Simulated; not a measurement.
Cl3Yb (SMILES [Cl][Yb]([Cl])[Cl]), doublet, at a GFN2-xTB geometry (such geometries of metal compounds can be far from the true shape) (core potentials on Yb). Base run: BLYP/def2-SVP.

The input:
Input:
```yaml
crystal:
  periodic: [false, false, false]
  atoms:
    - {symbol: Yb, position_ang: [-0.12324216, -0.35809588, -0.23776233]}
    - {symbol: Cl, position_ang: [2.14983358, 0.17598856, -0.22512691]}
    - {symbol: Cl, position_ang: [-0.58401090, -0.39442758, 2.05104770]}
    - {symbol: Cl, position_ang: [-1.05835494, 1.69295148, -0.84689942]}
basis:
  gaussian:
    orbitals: def2-SVP
hamiltonian:
  xc: blyp
magnetization: {spin_polarized: true, initial_magnetization: 1}
```

The base run was repeated with changes; each row names its change, and settings that it needs were set with it.

| change | ΔE vs base (eV) | <S^2> | outcome |
|---|---|---|---|
| base | 0.00 | 0.751 | converged |
| charge = 1; multiplicity = 1 | 10.10 | 0.000 | converged |
| charge = 0; multiplicity = 4 | 4.40 | 3.752 | converged |
| reference = restricted open-shell | 0.01 | 0.750 | converged |
| charge = 2; multiplicity = 2 | - | - | cut at the time limit |
| charge = -1; multiplicity = 1 | -2.48 | 0.000 | converged |
| charge = 1; multiplicity = 3 | 9.61 | 2.003 | converged |

All states are at the same geometry, so the differences are vertical. Another spin state of an ion may lie lower. Anions depend strongly on diffuse functions, and one that lies above the neutral species isn't bound at this level. A row whose <S^2> is well above S(S+1) is a mixture of spin states.
